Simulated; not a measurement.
Bond length: PBE against B3LYP (VWN5) for 8 species with Ge–Ge bonds (Å; each level at its own relaxed geometries; where no basis is named, def2-TZVP; DFT functionals carry a dispersion term only where D3 is named).

```json
[
 {"species": "[Ge3H7]+ (SMILES [GeH3][GeH+][GeH3]), singlet", "quantity": "mean Ge–Ge bond", "PBE": "2.470", "B3LYP (VWN5)": "2.489", "PBE − B3LYP (VWN5)": "-0.019"},
 {"species": "Ge2H10Si2 (SMILES [SiH3][GeH]([SiH3])[GeH3]), singlet", "quantity": "mean Ge–Ge bond", "PBE": "2.445", "B3LYP (VWN5)": "2.453", "PBE − B3LYP (VWN5)": "-0.008"},
 {"species": "trigermane (SMILES [GeH3][GeH2][GeH3]), singlet", "quantity": "mean Ge–Ge bond", "PBE": "2.439", "B3LYP (VWN5)": "2.447", "PBE − B3LYP (VWN5)": "-0.007"},
 {"species": "C2H8Ge2 (SMILES C=[CH][GeH2][GeH3]), singlet", "quantity": "mean Ge–Ge bond", "PBE": "2.443", "B3LYP (VWN5)": "2.449", "PBE − B3LYP (VWN5)": "-0.006"},
 {"species": "Ge2H8Si2, [SiH3][Ge]([SiH3])=[GeH2] (Cs), singlet", "quantity": "mean Ge–Ge bond", "PBE": "2.291", "B3LYP (VWN5)": "2.286", "PBE − B3LYP (VWN5)": "+0.005"},
 {"species": "C2H10Ge2 (SMILES [CH3][GeH2][GeH2][CH3]), singlet", "quantity": "mean Ge–Ge bond", "PBE": "2.444", "B3LYP (VWN5)": "2.450", "PBE − B3LYP (VWN5)": "-0.007"},
 {"species": "digermane (SMILES [GeH3][GeH3]), singlet", "quantity": "mean Ge–Ge bond", "PBE": "2.435", "B3LYP (VWN5)": "2.442", "PBE − B3LYP (VWN5)": "-0.007"},
 {"species": "C2H4Ge2, [CH3][Ge]1=[CH][Ge]1 (Cs), singlet", "quantity": "mean Ge–Ge bond", "PBE": "2.459", "B3LYP (VWN5)": "2.492", "PBE − B3LYP (VWN5)": "-0.033"}
]
```

Over these rows PBE lies above B3LYP (VWN5) in 1 and below it in 7. Mean signed difference -0.010 Å (median -0.007), mean absolute 0.012 Å. Range: -0.033 (C2H4Ge2, [CH3][Ge]1=[CH][Ge]1 (Cs), singlet) to +0.005 (Ge2H8Si2, [SiH3][Ge]([SiH3])=[GeH2] (Cs), singlet); nearest: Ge2H8Si2, [SiH3][Ge]([SiH3])=[GeH2] (Cs), singlet.

B3LYP (VWN5) is itself an approximate functional, so these are differences between two approximations. How the rows were picked: each rests on the lowest structure that B3LYP (VWN5) found for a species, here main-group singlets alone whose bonds of this kind lie within 0.06 Å of each other, and only if it has the bonds drawn (isomer and cluster sets apart). 9 such values of this class stand on points that pass the checks (modes over 15 cm⁻¹, clear bonding, no singlet with degenerate open orbitals and, where defined, T1 under 0.022 for singlets or 0.03 for open shells and <S²> within 0.1 of the pure value); species with a large T1 in CCSD(T) are not taken. For 9 of them PBE reaches like points (same bonds, angles within 12°, torsions within 30°, angle sums at three-coordinate atoms within 8°) that pass too. These 8, one a species, are a random draw from those not tabulated elsewhere. Differences are taken before rounding.
